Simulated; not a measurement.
Cl, charge -1, singlet (a gas-phase anion, which may not be bound at this level); the program with HF/STO-3G.

This input is right and runs as meant.

The input:
Input:
```yaml
crystal:
  periodic: [false, false, false]
  atoms:
    - {symbol: Cl, position_ang: [0.00000000, 0.00000000, 0.00000000]}
basis:
  gaussian:
    orbitals: STO-3G
hamiltonian:
  xc: hf
total_charge: -1
```

It converges to -454.48042 Eh.

Edit:
Input:
```diff
   gaussian:
-    orbitals: STO-3G
+    orbital: STO-3G
 hamiltonian:
```

### Question
Predict the outcome of the edited job.

### Answer
A key is misspelt. The program stops before any SCF cycle: `Error: YAML parse error: error: line 7 column 5: unknown field 'orbital', expected one of orbitals, fitting, final_grid, nuclear_model, ghost_atoms, point_charges, symmetry_tolerance_ang, pivot_positions_ang, initial_orbitals, maximum_overlap, occupation`.

Edit:
Input:
```diff
   atoms:
-    - {symbol: Cl, position_ang: [0.00000000, 0.00000000, 0.00000000]}
+    - {symbol: Cl, position: [0.00000000, 0.00000000, 0.00000000]}
 basis:
```

### Question
Predict the outcome of the edited job.

### Answer
position was typed without its unit. The program stops before any SCF cycle: `Error: invalid value for 'crystal.atoms': an atom of a molecule in open space has symbol and position_ang alone`.

Edit:
```diff
 total_charge: -1
+scf:
+  occupations: {method: fixed}
```

### Question
What happens when this is run?

### Answer
A plane-wave key was typed in a Gaussian-basis run. The program stops before any SCF cycle: `Error: invalid value for 'basis.gaussian': such a run doesn't read scf.occupations; remove what it names`.
